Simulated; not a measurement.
The cluster GeC4⁺, relaxed as a doublet with UKS B3LYP-D4/def2-SVP, starting from the GFN1-xTB geometry. Force threshold 0.02 eV/Å.

The structure comes from a short search, and lower isomers may exist.

Start:

```
atom   x (Å)   y (Å)   z (Å)
 Ge1   0.383  -0.936  -1.010
  C2  -0.549   0.877   0.094
  C3  -0.770   0.819  -1.158
  C4   0.118   0.152   1.022
  C5   0.818  -0.911   1.052
```

**Question.** Estimate the energy that the relaxation releases and the steps that it takes.

**Answer.** 2.00 eV, in 34 steps; 27 s on 4 threads of Intel Xeon 6975P-C on a shared host. No frequencies were taken in this run, so the end may be a saddle point.

**Question.** Does the start keep its bonding and symmetry?

**Answer.** Bonds lost: Ge1–C5 (atoms count from 1). The end is the same structure that another start reached, the lowest one found. Point group C2v at the start, C∞v at the end, both within 0.05 Å.

**Question.** Predict the relaxed structure.

**Answer.** 
Cartesian coordinates in Å:
```
Ge -0.786 -0.052 -2.915
C 0.022 0.001 0.082
C -0.303 -0.020 -1.121
C 0.373 0.025 1.385
C 0.693 0.046 2.569
```
Bond lengths: 3 × C–C 1.23 to 1.35 Å; 1 × C–Ge 1.86 Å.
